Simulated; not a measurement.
Reactions of `Cl[SiH2]I`.

Program: an electronic-structure code. Geometries: PBE0-D4/def2-TZVP. ΔE: electronic, gas phase. CCSD(T)/CBS adds triple-zeta CCSD(T) − MP2 to the extrapolated MP2 energy (def2 sets, frozen cores). This one scheme is used for every species. DFT in def2-TZVPP. def2 core potentials past Kr. For Br, Ge, I, Se, Sn outer-core shells are correlated without core-valence functions, which leaves a few kJ/mol of doubt a bond. Scalar relativity is left out up to krypton. One conformer a species, not always the lowest.

```csv
reaction,CCSD(T)/CBS(def2) (kcal/mol)
`Cl[SiH2]I` + H–F → `F[SiH2]I` + HCl,-8.5
`Cl[SiH2]I` + H₂O → `O[SiH2]I` + HCl,0.0
`Cl[SiH2]I` + `[F][Sn]([F])([Cl])[Br]` → `F[SiH](Cl)I` + `[F][SnH]([Cl])[Br]`,-23.4
`Cl[SiH2]I` + `B[SeH]` → `B[Se][SiH2]Cl` + HI,6.4
`Cl[SiH2]I` + `BN(C)[SiH2][SiH3]` → `BN([SiH2][SiH3])[SiH2]Cl` + `CI`,-0.1
`Cl[SiH2]I` + `NC[SiH2]F` → `NC[SiH](Cl)I` + `F[SiH3]`,?
`Cl[SiH2]I` + `[NH2][GeH3]` → `Cl[SiH2][NH][GeH3]` + HI,?
`Cl[SiH2]I` + `C=CNC` → `C=CN(C)[SiH2]Cl` + HI,?
`Cl[SiH2]I` + `C=[CH][Al]([OH])[OH]` → `C=C[SiH2]I` + `[OH][Al]([OH])[Cl]`,-16.0
`Cl[SiH2]I` + `N[Si](Cl)(Cl)Cl` → `Cl[SiH2]N[Si](Cl)(Cl)Cl` + HI,4.1
```

Task: Fill in the missing values. (Estimate.)

Result: the program gave: `Cl[SiH2]I` + `NC[SiH2]F` → `NC[SiH](Cl)I` + `F[SiH3]`: -1.3 kcal/mol; `Cl[SiH2]I` + `[NH2][GeH3]` → `Cl[SiH2][NH][GeH3]` + HI: +1.7 kcal/mol; `Cl[SiH2]I` + `C=CNC` → `C=CN(C)[SiH2]Cl` + HI: +2.3 kcal/mol.

Largest T1 diagnostic: 0.013, for `BN(C)[SiH2][SiH3]`.

Wall-clock times of runs on species here (2 to 15 atoms): PBE0-D4/def2-TZVPP single point (27 runs), 0.15 to 14 s each on 2 to 4 threads, plus one NVIDIA H100 GPU for 2 of the runs; PBE0-D4/def2-TZVP vibrational analysis (23 runs), 0.8 s to 4.5 min each on 2 to 4 threads, plus one NVIDIA H100 GPU for one of the runs. They ran on various AMD EPYC and Arm Neoverse processors (where recorded). Some hosts and some GPUs were shared, and the program was a development build.
